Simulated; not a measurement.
The numbers below are computed, except where a source is named.
Species: Fm+. Configuration: [Rn] 5f12 7s1 (the NIST ground configuration). Level of theory: Dirac Kohn-Sham, XLYP, spin-unpolarised, spherical densities, finite nucleus; open shells fill j = l - 1/2 first; Fermi nuclear charge, rms radius 5.89 fm (estimated from 0.836 A^(1/3) + 0.57 fm) (a radial shooting solver on a logarithmic mesh with Libxc functionals).

Radial electron density D(r) = 4 pi r^2 rho(r):

| r (bohr) | D(r) (e/bohr) |
|---|---|
| 0.001105 | 41.13 |
| 0.001296 | 49.40 |
| 0.001521 | 58.91 |
| 0.001785 | 69.66 |
| 0.002095 | 81.59 |
| 0.002458 | 94.52 |
| 0.002885 | 108.1 |
| 0.003385 | 121.8 |
| 0.003973 | 135.0 |
| 0.004625 | 146.2 |
| 0.005428 | 155.6 |
| 0.006369 | 161.6 |
| 0.007474 | 163.7 |
| 0.008771 | 161.6 |
| 0.01029 | 156.1 |
| 0.01208 | 149.0 |
| 0.01418 | 143.1 |
| 0.01663 | 141.7 |
| 0.01937 | 146.6 |
| 0.02273 | 158.8 |
| 0.02667 | 175.4 |
| 0.0313 | 190.7 |
| 0.03673 | 197.5 |
| 0.0431 | 192.2 |
| 0.05058 | 177.6 |
| 0.05935 | 163.9 |
| 0.06965 | 162.4 |
| 0.08108 | 174.8 |
| 0.09515 | 191.6 |
| 0.1117 | 193.9 |
| 0.131 | 173.0 |
| 0.1538 | 142.6 |
| 0.1805 | 127.2 |
| 0.2118 | 134.9 |
| 0.2485 | 146.3 |
| 0.2916 | 136.4 |
| 0.3395 | 105.8 |
| 0.3984 | 72.14 |
| 0.4675 | 54.88 |
| 0.5487 | 51.77 |
| 0.6439 | 49.76 |
| 0.7556 | 42.43 |
| 0.8867 | 32.63 |
| 1.041 | 24.28 |
| 1.221 | 18.01 |
| 1.422 | 13.10 |
| 1.668 | 8.630 |
| 1.958 | 5.113 |
| 2.297 | 2.771 |
| 2.696 | 1.451 |
| 3.164 | 0.7857 |
| 3.713 | 0.4435 |
| 4.357 | 0.2416 |
| 5.113 | 0.1151 |
| 5.952 | 0.04700 |
| 6.985 | 0.01401 |
| 8.197 | 0.002928 |
| 9.619 | 0.0004136 |

D(r) has 4 maxima, at r = 0.00747, 0.0370, 0.105, 0.255 bohr, and minima at 0.0160, 0.0653, 0.183 bohr, inside which lie 2.12, 10.78, 30.26 electrons.

The calculation behind this took 0.29 s of wall time on one thread of Arm Neoverse N1. The host was shared with other jobs, which can slow a run.
